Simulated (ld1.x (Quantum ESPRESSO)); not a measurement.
## Configuration tests for lithium (Li) (ultrasoft)

```json
{"Element": "Li (Z = 3)", "Generator": "ld1.x (Quantum ESPRESSO) 7.5", "Type": "ultrasoft", "Functional": "LDA (PZ)", "Relativity": "scalar-relativistic", "Frozen core": "none", "Valence charge": "3", "Reference configuration": "1s2 2s0 2p1", "Partial waves": "1s (bound): rcut 0.90, rcutus 1.15 bohr; 2s (bound, empty): rcut 0.90, rcutus 1.15 bohr; 2p (bound): rcut 3.30, rcutus 4.20 bohr; 2p channel at 4.55 Ry: rcut 3.30, rcutus 4.20 bohr; 3d channel at 0.25 Ry: rcut 3.10, rcutus 4.20 bohr; 3d channel at 1.25 Ry: rcut 3.10, rcutus 4.20 bohr", "Local potential": "all-electron potential smoothed inside 0.85 bohr (lloc = -1)", "Core correction": "none", "Augmentation charge": "PSQ, inside the norm-conserving radii"}
```

Energies are relative to the spin-unpolarised reference configuration 1s2 2s0 2p1; without spin polarisation the order of configurations can differ from experiment. Not all tests gave a result: test run stopped at test 4 of 6 (negative rho).

Its overlap operator is not positive definite in a basis up to 400 Ry (lowest eigenvalue p -0.02), so the file is unfit for use: the generalised eigenproblem breaks down once the basis is large enough, and its test numbers describe a broken file.

```tsv
valence configuration	charge	ΔE all-electron (eV)	error AE − PS (meV)
1s2 2s1 2p0	0	-1.754	-351
1s2 2s0 2p0	+1	3.486	+82
1s2 2s0.5 2p0	+0.5	0.291	-185
```

These tests converged, but a pseudo level misses the all-electron one widely, so the file describes the atom poorly there or has found another state: 1s2 2s1 2p0: 1s by 4.2 eV; 1s2 2s0 2p0: 1s by 5.5 eV; 1s2 2s0.5 2p0: 1s by 4.7 eV.

The ghost test of this file was not conclusive.

Timing: the run behind this took 0.71 s on one thread (processor not recorded).
